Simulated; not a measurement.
Reactions of ClGeH₄In, SMILES `[Cl][InH][GeH3]`.

Computed with an electronic-structure code on PBE0-D4/def2-TZVP structures; ΔE is electronic, products minus reactants. CCSD(T)/CBS adds triple-zeta CCSD(T) − MP2 to the extrapolated MP2 energy (def2 sets, frozen cores). This one scheme is used for every species. Elements past krypton have def2 core potentials. For Ge, In, Sn outer-core shells are correlated without core-valence functions, which leaves a few kJ/mol of doubt a bond. Scalar relativity is left out up to krypton. Each species was taken in one conformer, which may not be the lowest.

```
                                                                                       reaction  MP2/CBS(def2) (eV)
                                   `[Cl][InH][GeH3]` + `N=C=O` → `O=C=[N][GeH3]` + `[Cl][InH2]`                0.20
    `[Cl][InH][GeH3]` + `CC[N](C)[Al]([Cl])[Cl]` → `CC[N](C)[InH][Cl]` + `[Cl][Al]([Cl])[GeH3]`                1.01
`[Cl][InH][GeH3]` + `N#[C][Sn]([F])([Cl])[Cl]` → `[F][InH][GeH3]` + `N#[C][Sn]([Cl])([Cl])[Cl]`                0.16
                                              `[Cl][InH][GeH3]` + NH₃ → `[NH2][InH][Cl]` + GeH₄                0.42
            `[Cl][InH][GeH3]` + `[CH3][Al]([OH])[F]` → `[CH3][Al]([F])[O][GeH3]` + `[Cl][InH2]`                0.31
                             `[Cl][InH][GeH3]` + `N=C(Cl)CO` → `[Cl][In]([Cl])[GeH3]` + `N=CCO`               -1.68
      `[Cl][InH][GeH3]` + `N[SiH2][SiH2][SiH3]` → `[SiH3][SiH2][SiH2][GeH3]` + `[NH2][InH][Cl]`                0.55
```

Problem. Give the CCSD(T)/CBS values in the same order. (Estimate.)

Solution. Computed: 0.20, 0.97, 0.18, 0.42, 0.28, -1.66, 0.53 eV.

Largest T1 diagnostic: 0.018, for `N=C=O`.

Wall times of runs on species here (4 to 15 atoms): PBE0-D4/def2-TZVP relaxation (20 runs), 2.4 s to 2.4 min each on 2 to 8 threads, plus one NVIDIA H100 GPU for 2 of the runs; PBE0-D4/def2-TZVP vibrational analysis (16 runs), 5.5 s to 3.1 min each on 2 to 8 threads. They ran on various AMD EPYC and Arm Neoverse processors (where recorded). Some hosts and some GPUs were shared, so the times are rough. The program was a development build.
